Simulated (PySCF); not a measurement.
Record of a relaxation.

Compound: CH4BBrS.
Numbering: `[CH3:1][S:2][BH:3][Br:4]` (hydrogens: H5, H6, H7 on C1; H8 on B3)

Computed by this run: PBE0-D3(BJ)/def2-SVP geometry optimisation, gas phase in PySCF; density fitting, grid level 1; the optimiser is geomeTRIC in internal coordinates, started from a GFN2-xTB structure with every atom displaced at random (about 0.01 Å). The frame can shift and turn from step to step; on so coarse a grid that alone can change the energy by a few meV, and forces under 0.02 eV/Å are noise.

Step 0: E = -82634.6981 eV, largest atomic force 1.638 eV/Å
```
atom  x, y, z in Å  |  force x, y, z in eV/Å
C1     -1.166    0.391    0.065   -0.618   0.782  -1.300
S2     -0.176   -0.650   -1.032   -0.337  -0.047  -0.058
B3      1.409   -0.645   -0.300    0.372  -0.023   0.040
Br4     1.876    0.301    1.277    0.042   0.183   0.319
H5     -2.185    0.434   -0.380    0.398  -0.034   0.231
H6     -1.222   -0.005    1.056    0.008  -0.447   0.947
H7     -0.756    1.415    0.091   -0.043  -0.185   0.046
H8      2.277   -1.261   -0.829    0.178  -0.230  -0.225
```

Step 1: E = -82634.7353 eV, largest atomic force 0.393 eV/Å
```
atom  x, y, z in Å  |  force x, y, z in eV/Å
C1     -1.083    0.573    0.446    0.146  -0.187   0.313
S2      0.004   -0.476   -0.557    0.062  -0.019  -0.055
B3      1.605   -0.421    0.193   -0.126   0.041   0.024
Br4     2.019    0.565    1.776   -0.009   0.030   0.020
H5     -2.075    0.524   -0.014   -0.095   0.035  -0.051
H6     -1.137    0.191    1.480    0.004   0.093  -0.199
H7     -0.721    1.608    0.459   -0.006   0.042  -0.019
H8      2.475   -1.055   -0.337    0.024  -0.035  -0.034
```

Step 2: E = -82634.7373 eV, largest atomic force 0.039 eV/Å
```
atom  x, y, z in Å  |  force x, y, z in eV/Å
C1     -1.071    0.565    0.449   -0.016  -0.030   0.019
S2      0.004   -0.480   -0.570   -0.008  -0.019  -0.013
B3      1.596   -0.421    0.192   -0.008   0.025   0.007
Br4     1.981    0.589    1.769    0.034  -0.005   0.011
H5     -2.069    0.533   -0.008    0.001   0.019   0.001
H6     -1.124    0.180    1.476    0.002   0.005  -0.024
H7     -0.702    1.599    0.467   -0.010   0.003  -0.011
H8      2.474   -1.056   -0.328    0.005   0.002   0.009
```

Step 3: E = -82634.7373 eV, largest atomic force 0.080 eV/Å
```
atom  x, y, z in Å  |  force x, y, z in eV/Å
C1     -1.076    0.562    0.446   -0.038   0.035  -0.061
S2      0.006   -0.481   -0.568    0.005   0.020   0.050
B3      1.595   -0.413    0.199    0.060  -0.033  -0.020
Br4     2.009    0.588    1.776   -0.048  -0.004  -0.027
H5     -2.072    0.531   -0.016    0.025   0.005   0.015
H6     -1.133    0.178    1.471   -0.002  -0.024   0.042
H7     -0.710    1.597    0.463   -0.005  -0.007  -0.004
H8      2.469   -1.052   -0.324    0.003   0.008   0.005
```

Step 4: E = -82634.7378 eV, largest atomic force under 0.02 eV/Å
```
atom  x, y, z in Å  |  force x, y, z in eV/Å
C1     -1.076    0.563    0.446    0.004   0.000  -0.002
S2      0.007   -0.482   -0.566   -0.002  -0.001   0.001
B3      1.599   -0.416    0.197   -0.001  -0.002   0.002
Br4     1.995    0.588    1.774   -0.002   0.004   0.000
H5     -2.072    0.531   -0.015    0.003  -0.002  -0.004
H6     -1.132    0.180    1.473   -0.001  -0.003   0.004
H7     -0.709    1.597    0.462    0.000   0.000  -0.002
H8      2.476   -1.051   -0.324    0.000   0.003   0.002
```

Step 5: E = -82634.7377 eV, largest atomic force under 0.02 eV/Å
```
atom  x, y, z in Å  |  force x, y, z in eV/Å
C1     -1.076    0.561    0.445    0.001   0.000   0.000
S2      0.008   -0.484   -0.566   -0.001  -0.005   0.001
B3      1.599   -0.415    0.199    0.002   0.007  -0.002
Br4     1.992    0.594    1.774    0.000   0.002   0.002
H5     -2.070    0.529   -0.018   -0.001  -0.002  -0.002
H6     -1.134    0.177    1.472   -0.002   0.000  -0.001
H7     -0.709    1.595    0.462    0.000  -0.001   0.000
H8      2.478   -1.049   -0.321    0.001  -0.001   0.004
```

Problem. Summarise the path.

Solution. The energy falls by 0.91 kcal/mol from step 0 to step 5; nine tenths of that is first reached at step 1. It never rises by more than 0.2 meV. The largest force goes from 1.638 to under 0.02 eV/Å. Among the bonds C1–H6 changes most, from 1.069 to 1.098 Å; the atoms move by 0.032 Å rms after alignment.

What follows is the cost of the whole optimisation. On one thread of an Intel Xeon Platinum 8488C, no GPU, shared host with 96 logical CPUs at a one-minute load of 30, this took 19 s of wall time and 0.41 GiB of memory at its peak.
